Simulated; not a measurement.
Md+, 100 electrons, occupied as [Rn] 5f13 7s1. All-electron calculation, non-relativistic Kohn-Sham, B86b exchange with PBE correlation, spin-polarised, spherical densities, point nucleus; open shells are filled with parallel spins first (spin-orbit coupling, left out, can overturn this in heavy ions); relativity is left out, which matters for an element this heavy. Program: a radial shooting solver on a logarithmic mesh with Libxc functionals.

Unscreened Slater integrals over Kohn-Sham orbitals (cm^-1). They are taken over the spin-up orbitals.

integral    value
F0(7s,7s)   48072
F0(7s,5f)   61904
G3(7s,5f)  2102.0
F0(7s,6p)   59488
G1(7s,6p)  4064.3
F0(7s,6s)   60192
G0(7s,6s)  2303.3
F0(5f,5f)  201150
F2(5f,5f)   99943
F4(5f,5f)   65422
F6(5f,5f)   48124
F0(5f,6p)  137360
F2(5f,6p)   52921
G2(5f,6p)   27940
G4(5f,6p)   21354
F0(5f,6s)  151090
G3(5f,6s)   31618
F0(6p,6p)  116010
F2(6p,6p)   63276
F0(6p,6s)  122910
G1(6p,6s)   84333
F0(6s,6s)  131510

Derived for the open shells (J is the average intra-shell exchange parameter used in DFT+U). 5f: F4/F2 = 0.655, F6/F2 = 0.482, J = (286 F2 + 195 F4 + 250 F6)/6435 = 8294 cm^-1.

Run time: the calculation behind this needed 0.31 s on one thread (processor not recorded).
